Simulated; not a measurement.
Relaxation path of C3H9Si (intended: SMILES [CH2][SiH](C)C) (bond C3-H10 stretched by 0.5 A). Method: PBE0/def2-TZVP, unrestricted as run.

```xyz
13

C     -0.1801     1.8901     0.2883
Si    -0.0946     0.2374    -0.5290
C     -1.4160    -0.9295     0.2137
C      1.6017    -0.5845    -0.2200
H     -0.4734     2.7836    -0.2337
H      0.0317     2.0359     1.3335
H     -0.3223     0.3747    -1.9768
H     -1.3519    -1.9212    -0.2238
H     -2.4165    -0.5499     0.0335
H     -1.2308    -1.0773     1.7823
H      2.3871    -0.0939    -0.7894
H      1.5872    -1.6313    -0.5071
H      1.8777    -0.5338     0.8290
```
Charge 0, spin multiplicity 2.

Energy above the end point at the optimiser's evaluations (trial steps that it rejected included):

```
evaluation | kcal/mol
        1 | ############################## 42.79
        2 | ########## 14.33
        4 | # 1.16
        5 |  0.18
        7 |  0.15
        8 |  0.15
       10 |  0.15
       11 |  0.15
       13 |  0.15
       14 |  0.15
       16 |  0.15
       17 |  0.15
       19 |  0.14
       20 |  0.14
       22 |  0.15
       23 |  0.13
       25 |  0.13
       26 |  0.12
       28 |  0.13
       29 |  0.11
       31 |  0.09
       32 |  0.09
       34 |  0.07
       35 |  0.08
       37 |  0.06
       38 |  0.05
       40 |  0.04
       41 |  0.03
       43 |  0.01
       44 |  0.00
```

Distances along the way (Å):

```csv
evaluation,C3–H10,Si2–C4,Si2–C3
1,1.59,1.91,1.91
9,1.09,1.88,1.88
18,1.09,1.88,1.88
26,1.09,1.87,1.88
35,1.09,1.87,1.88
44,1.09,1.87,1.88
```

Outcome: the intended bonds are there; very flat minimum (lowest mode 18 cm⁻¹; its symmetry is not resolved) (C1). <S²> = 0.75.
